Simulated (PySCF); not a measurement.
# What settings do to a single point of [Yb(H2O)7]3+

The sound run of [Yb(H2O)7]3+ (singlet in the valence; each metal's 4f electrons, 13 of them, lie in its core potential, out of spins and levels; a saddle point, relaxed within its symmetry) uses PySCF 2.14.0, RKS BP86, Yb lcecp-1-SVP with ECP59, O def2-SVP, H def2-SVP; non-relativistic Hamiltonian with scalar-relativistic core potentials where named; density fitting; no spin-orbit coupling, grid (50, 194), threshold 1e-8 Eh and 55 cycles, at the relaxed geometry:

```xyz
22

Yb    0.0000    0.0000    0.0000
O    -0.0032    0.0000    2.3269
H     0.7698    0.0000    2.9416
H    -0.7785    0.0000    2.9388
O    -0.0032    0.0000   -2.3269
H     0.7698    0.0000   -2.9416
H    -0.7785    0.0000   -2.9388
O     2.4029    0.0000    0.0000
H     3.0158    0.0000    0.7700
H     3.0158    0.0000   -0.7700
O     0.7377    2.2686    0.0000
H     0.9037    2.8516    0.7752
H     0.9037    2.8516   -0.7752
O    -1.9383    1.4091    0.0000
H    -2.4061    1.8012    0.7721
H    -2.4061    1.8012   -0.7721
O    -1.9383   -1.4091    0.0000
H    -2.4061   -1.8012    0.7721
H    -2.4061   -1.8012   -0.7721
O     0.7377   -2.2686    0.0000
H     0.9037   -2.8516    0.7752
H     0.9037   -2.8516   -0.7752
```

There Yb1 has a Mulliken charge of 0.87 e and the dipole about the centre of mass is 0.03 D. Each run below changes one thing and starts from free metal ions and neutral atoms unless it says otherwise; with 55 cycles, smearing, a level shift and second-order steps follow where DIIS fails, and their cycles count. Energy shifts count from the sound run. On f atoms grids over 110 angular points are at least (60, 302).

| change | outcome | cycles | energy shift (eV) | largest force component (eV/Å) | charge on Yb1 (e) | dipole about the centre of mass (D) |
| --- | --- | --- | --- | --- | --- | --- |
| charge changed by +4, spin kept, limit 89 cycles | not converged | 89 | – | – | – | – |
| threshold 1e-06 | converged | 9 | 0.0000 | 0.01 | 0.87 | 0.03 |
| all coordinates × 0.94 | converged | 11 | 2.00 | 2.75 | 0.69 | 0.03 |
| cycle limit 5 | not converged | 5 | – | – | – | – |

Question: How does the run with this change end: grid (99, 590)?

Answer: outcome converged, cycles 10, energy shift (eV) -0.0014, largest force component (eV/Å) 0.01, charge on Yb1 (e) 0.87, dipole about the centre of mass (D) 0.03.

Forces carry noise of the integration grid, about 0.01 to 0.03 eV/Å.

An lcecp potential fixes the number of 4f electrons, so in runs with it no electron can move into or out of that shell.

Timing: 7 timed runs behind this (inputs of 22 atoms; 2 unconverged or failed) lasted 5 to 71 s of wall time each (median 16 s), on 4 threads of Arm Neoverse V1. The hosts were shared with other jobs.
